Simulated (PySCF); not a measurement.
Several molecules and their computed UV-vis stick spectra, shuffled. Computed, not measured: TDDFT wB97X-D/def2-SVPD, vertical, gas phase, core orbitals frozen in the response (PySCF 2.14.0, density-fitted response routines). Geometries: GFN2-xTB; one conformer of each isolated species. Triplets are in the Tamm–Dancoff approximation.

A. `CCC#CC(N)=O`
B. `CC(=O)c1pcoc1F`
C. `C1[SiH2][C@H]([C@@H]1C)F`
D. `Cc1pcsc1C`
E. `C=C(F)CC[SiH3]`

Lowest singlet levels (six at most, fewer where fewer were computed) with oscillator strengths:

1. 294 nm (f 0.001); 236 nm (f 0.065); 224 nm (f 0.032); 214 nm (f 0.009); 207 nm (f 0.121); 197 nm (f 0.006); T1 3.26 eV
2. 181 nm (f 0.032); 169 nm (f 0.039); 166 nm (f 0.071); 162 nm (f 0.014); 158 nm (f 0.004); 152 nm (f 0.011); T1 6.23 eV
3. 250 nm (f 0.057); 246 nm (f 0.096); 232 nm (f 0.008); 221 nm (f 0.000); 208 nm (f 0.000); 196 nm (f 0.189); T1 3.10 eV
4. 170 nm (f 0.171); 167 nm (f 0.404); 151 nm (f 0.032); 148 nm (f 0.031); 146 nm (f 0.003); 144 nm (f 0.007); T1 4.62 eV
5. 246 nm (f 0.000); 211 nm (f 0.000); 201 nm (f 0.098); 182 nm (f 0.116); 179 nm (f 0.002); 165 nm (f 0.016); T1 4.65 eV

Question: Match each spectrum to its molecule.

Answer: 1 = B, 2 = C, 3 = D, 4 = E, 5 = A.
- A: S1 at 5.04 eV, HOMO→LUMO (95%); Löwdin shares by element: HOMO oxygen 51%, carbon 39% or more; LUMO carbon 58% or more, oxygen 18% (atoms not listed hold the other 23%); HOMO -9.47 and LUMO 1.07 eV; point group Cs, 2 of its 6 listed states under f = 0.0005.
- B: S1 at 4.21 eV, HOMO-1→LUMO (72%), HOMO-1→LUMO+1 (20%); Löwdin shares by element: HOMO carbon 56% or more, phosphorus 25% (atoms not listed hold the other 19%); LUMO carbon 32% or more, phosphorus 25%, oxygen 15% or more (atoms not listed hold the other 27%); HOMO -9.19 and LUMO 0.04 eV; point group Cs.
- C: S1 at 6.84 eV, HOMO→LUMO (79%); Löwdin shares by element: HOMO carbon 37% or more, fluorine 20%, silicon 20% (atoms not listed hold the other 23%); LUMO silicon 36%, hydrogen 23% or more, carbon 12% or more (atoms not listed hold the other 30%); HOMO -9.57 and LUMO 1.76 eV.
- D: S1 at 4.96 eV, HOMO→LUMO (73%), HOMO-1→LUMO (22%); Löwdin shares by element: HOMO carbon 43% or more, phosphorus 28%, sulfur 15%; LUMO carbon 35% or more, phosphorus 30%, sulfur 21%; HOMO -8.42 and LUMO 0.46 eV; point group Cs, 2 of its 6 listed states under f = 0.0005.
- E: S1 at 7.28 eV, HOMO→LUMO (63%), HOMO→LUMO+3 (18%), HOMO→LUMO+2 (11%); Löwdin shares by element: HOMO carbon 74% or more, fluorine 11% (atoms not listed hold the other 15%); LUMO carbon 34% or more, silicon 23% (atoms not listed hold the other 42%); HOMO -9.31 and LUMO 1.87 eV.
A and D have S1 within 0.08 eV of each other; their strongest listed levels stand at 6.83 eV (f 0.116) and 6.32 eV (f 0.189).

Timing: 5 timed runs behind this (TDDFT wB97X-D/def2-SVPD; inputs of 13 to 15 atoms) needed 41 to 94 s of wall time each (median 60 s), on one thread of Arm Neoverse N1 or Arm Neoverse V1 (where recorded). Some hosts were shared, so the times are rough.
